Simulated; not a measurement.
The numbers below are computed, except where a source is named.
Species: Pm2+. Configuration: [Xe] 4f5 (the NIST ground configuration).

Level of theory: scalar-relativistic Kohn-Sham, exchange-only r2SCAN, spin-polarised, spherical densities, finite nucleus; open shells are filled with parallel spins first (spin-orbit coupling, left out, can overturn this in heavy ions); meta-GGA in the generalised Kohn-Sham scheme; Fermi nuclear charge, rms radius 4.962 fm (a radial shooting solver on a logarithmic mesh with Libxc functionals).

Energy parts (eV):
total: -272584.41
kinetic: 290811.67
electron-nucleus: -662200.12
Hartree: 104945.44
exchange: -6141.41

Orbitals (lengths in bohr, moments of r in powers of bohr; r(90%) holds 90 % of the orbital's charge):
orbital  occ.  eigenvalue (eV)  r(90%)      <r>
1s up       1        -45101.79  0.0419  0.02318
1s down     1        -45101.79  0.0419  0.02318
2s up       1        -7363.452   0.153  0.09893
2s down     1        -7363.481   0.153  0.09893
2p up       3        -6573.547   0.142  0.08711
2p down     3        -6573.561   0.142  0.08711
3s up       1        -1623.173   0.381   0.2601
3s down     1        -1621.268   0.381   0.2599
3p up       3        -1373.626   0.387   0.2586
3p down     3        -1371.714   0.387   0.2583
3d up       5        -1031.497   0.369   0.2364
3d down     5        -1029.998   0.368   0.2361
4s up       1        -338.0459   0.852   0.5937
4s down     1        -332.6960   0.851   0.5932
4p up       3        -255.6435   0.913   0.6283
4p down     3        -250.2004   0.912   0.6278
4d up       5        -138.7286    1.04   0.6892
4d down     5        -133.1548    1.04   0.6893
4f up       5         -14.9217    1.77    1.015
4f down     0          -9.9446    2.01    1.110
5s up       1         -56.3569    2.07    1.439
5s down     1         -53.1324    2.13    1.473
5p up       3         -36.3197    2.43    1.664
5p down     3         -33.9157    2.50    1.711

The highest occupied level is 4f up at -14.922 eV. The electron density at the nucleus is 5.136e+05 e/bohr^3 (large components only).

Time and hardware: the run behind this needed 0.22 s of wall time on one thread (processor not recorded).
